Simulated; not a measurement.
Reactions of ClGeH5Sn, SMILES `[Cl][SnH2][GeH3]`.

Calculated with an electronic-structure code (gas phase, PBE0-D4/def2-TZVP geometries, no zero-point term in ΔE). CCSD(T)/CBS is the MP2 limit (def2-TZVPP, def2-QZVPP) plus CCSD(T) − MP2 in def2-TZVPP, frozen cores. This one scheme is used for every species, atoms too. DFT in def2-TZVPP. B3LYP here is the variant with VWN-RPA as its local correlation; programs differ in this. No spin–orbit coupling; open shells (•) take unrestricted orbitals. Spin–orbit coupling would lower the free atoms: a little for Cl; clearly for Ge; strongly for Sn. Elements past krypton have def2 core potentials. For Ge, Sn outer-core shells are correlated without core-valence functions, so the limit isn't a true one: a few kJ/mol of doubt a bond, and 10 to 20 or more in all where bonds break to atoms. Scalar relativity is left out up to krypton. One conformer a species, not always the lowest.

| reaction | B2PLYP (kcal/mol) | B3LYP-D4 (kcal/mol) | CCSD/CBS(def2) (kcal/mol) | HF/CBS(def2) (kcal/mol) |
| --- | --- | --- | --- | --- |
| `[Cl][SnH2][GeH3]` + `CC(F)[SiH3]` → `F[CH]([SiH3])[GeH3]` + `[CH3][SnH2][Cl]` | 12.3 | 13.1 | 11.9 | 14.0 |
| `[Cl][SnH2][GeH3]` → Cl• + `[GeH3][SnH2]`• | 90.0 | 89.7 | 93.4 | 68.3 |
| `[Cl][SnH2][GeH3]` + `FC1BS1` → `[F][SnH]([Cl])[GeH3]` + `B1CS1` | -35.2 | -34.2 | -36.4 | -36.5 |
| `[Cl][SnH2][GeH3]` → H• + `[Cl][SnH][GeH3]`• | 73.9 | 73.3 | 77.9 | 57.5 |
| `[Cl][SnH2][GeH3]` + `N[SiH](O)O` → `O[SiH](O)[NH][GeH3]` + `[Cl][SnH3]` | 9.7 | 10.2 | 10.2 | 6.3 |
| `[Cl][SnH2][GeH3]` + `BCB(O)F` → `B[CH2][SnH2][Cl]` + `O[B](F)[GeH3]` | 15.1 | 15.7 | 14.6 | 18.8 |
| `[Cl][SnH2][GeH3]` + `N=C=O` → `O=C=[N][SnH2][Cl]` + GeH₄ | -0.5 | 0.9 | -0.2 | -5.2 |
| `[Cl][SnH2][GeH3]` + HCl → `[Cl][SnH2][Cl]` + GeH₄ | -10.7 | -10.1 | -9.8 | -15.0 |
| `[Cl][SnH2][GeH3]` + `[F][Al]([SH])[Cl]` → `[SH][SnH2][Cl]` + `[F][Al]([Cl])[GeH3]` | 14.9 | 14.7 | 15.3 | 15.1 |
| `[Cl][SnH2][GeH3]` → Cl• + Ge• + 5 H• + Sn• | 459.5 | 465.3 | 470.8 | 343.5 |

Q: Give the CCSD(T)/CBS values in the same order. (Best estimate.)

A: Computed: 11.3, 95.7, -36.1, 78.0, 10.2, 13.6, -0.2, -9.6, 15.0, 476.5 kcal/mol.

Largest T1 diagnostic: 0.018, for `N=C=O`.

Wall-clock times of runs on species here (2 to 12 atoms): PBE0-D4/def2-TZVPP single point (23 runs), 0.2 to 5 s each on 2 to 4 threads, plus one NVIDIA H100 GPU for one of the runs; PBE0-D4/def2-TZVP vibrational analysis (20 runs), 1.5 s to 3.2 min each on 2 to 4 threads, plus one NVIDIA H100 GPU for one of the runs. They ran on various AMD EPYC, Arm Neoverse and Intel Xeon processors (where recorded). Some hosts and some GPUs were shared with other jobs. The program was a development build.
